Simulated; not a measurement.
A set of 12 reactions (substitution), with CCSD(T)/CBS values in kJ/mol:

```json
{"reaction": "`CC([SiH3])CCl` + H–F → `FC([SiH3])CCl` + CH₄", "ΔE": "57.8"}
{"reaction": "`FCBI` + `[NH2][Zn][OH]` → `[NH2][Zn][O]CF` + `BI`", "ΔE": "34.3"}
{"reaction": "`C#CCOC(=O)OC` + CH₃OH → `COC(=O)OC` + `C#CCO`", "ΔE": "-9.2"}
{"reaction": "`O=C[SiH2][SiH2]F` + CH₃SH → `CSC=O` + `F[SiH2][SiH3]`", "ΔE": "-44.1"}
{"reaction": "`[NH2][GeH2][CH2]O` + HCl → `[NH2][GeH2][CH2]Cl` + H₂O", "ΔE": "-35.2"}
{"reaction": "`C[AsH]C[SiH3]` + `C=C(O)S` → `C=C(S)OC` + `[SiH3]C[AsH2]`", "ΔE": "55.8"}
{"reaction": "`C[SiH](S)[SeH]` + `[OH][AlH][CH2]F` → `C[O][AlH][CH2]F` + `S[SiH2][SeH]`", "ΔE": "112.9"}
{"reaction": "`CCCC(=O)OC` + `[Cl][SnH2][SeH]` → `C[Se][SnH2][Cl]` + `CCC(=O)OC`", "ΔE": "4.1"}
{"reaction": "`CO[SiH](O)Br` + `N[Si]S` → `CS[Si]N` + `O[SiH](O)Br`", "ΔE": "-41.1"}
{"reaction": "`C[S][Mg][OH]` + `CNCN` → `CNCNC` + `[OH][Mg][SH]`", "ΔE": "-0.4"}
{"reaction": "`CC1(Cl)C=C1` + `[OH][Al]([OH])[SH]` → `C[O][Al]([OH])[SH]` + `ClC1C=C1`", "ΔE": "78.0"}
{"reaction": "`CC1C[SiH2]S1` + H–F → `FC1C[SiH2]S1` + CH₄", "ΔE": "35.6"}
```

Isolated molecules relaxed with PBE0-D4/def2-TZVP; ΔE leaves out vibrations. CCSD(T)/CBS is the MP2 limit (def2-TZVPP, def2-QZVPP) plus CCSD(T) − MP2 in def2-TZVPP, frozen cores. This one scheme is used for every species. Functionals use def2-TZVPP. def2 core potentials past Kr. For As, Br, Ge, I, Mg, Se, Sn outer-core shells are correlated without core-valence functions, which leaves a few kJ/mol of doubt a bond. Scalar relativity is left out up to krypton. Each species was taken in one conformer, which may not be the lowest.

Q: Give the mean, mean absolute and largest difference (level minus CCSD(T)/CBS, kJ/mol) for: PBE-D4, r2SCAN-D4, PBE0-D4, ωB97M-V, B2PLYP, PBE, r2SCAN, MP2/def2-TZVPP, CCSD/def2-TZVPP, CCSD(T)/def2-TZVPP, HF/def2-QZVPP, MP2/def2-QZVPP, MP2/CBS(def2), CCSD/CBS(def2). (Estimate.)

A: the program gave:
```csv
level,mean,mean absolute,largest
PBE-D4,-4.2,7.4,-17.5
r2SCAN-D4,-5.5,7.1,-21.3
PBE0-D4,-2.9,4.4,-10.6
ωB97M-V,-2.9,4.9,-15.4
B2PLYP,-4.7,6.3,-17.2
PBE,-5.6,9.0,-23.6
r2SCAN,-5.9,7.6,-23.1
MP2/def2-TZVPP,1.6,4.0,9.5
CCSD/def2-TZVPP,-1.5,4.7,-7.8
CCSD(T)/def2-TZVPP,-1.3,3.1,-7.2
HF/def2-QZVPP,-9.3,14.4,-29.3
MP2/def2-QZVPP,2.3,5.7,11.5
MP2/CBS(def2),2.9,7.0,12.7
CCSD/CBS(def2),-0.2,1.6,4.7
```

The largest T1 diagnostic in the set is 0.017, for `[NH2][Zn][OH]` (customary mark 0.02).

CCSD(T)/CBS is a level of theory with its own doubt, and the functionals carry their triple-zeta basis error, so these figures describe this set and don't rank the functionals.

Wall-clock times of runs on species here (2 to 17 atoms): PBE-D4/def2-TZVPP single point (46 runs), 0.2 to 5.5 s each on 2 to 4 threads, plus one NVIDIA H100 GPU for 2 of the runs; CCSD(T)/def2-QZVPP single point (10 runs), 0.75 to 87 s each on 2 to 4 threads, plus one NVIDIA H100 GPU for 2 of the runs; MP2/def2-QZVPP single point (34 runs), 3.8 to 45 s each on 2 to 4 threads, plus one NVIDIA H100 GPU for 4 of the runs; PBE0-D4/def2-TZVP vibrational analysis (31 runs), 0.8 s to 3.7 min each on 2 to 4 threads, plus one NVIDIA H100 GPU for 2 of the runs. They ran on various AMD EPYC, Arm Neoverse and Intel Xeon processors (where recorded). Some hosts and some GPUs were shared with other jobs. The program was a development build.
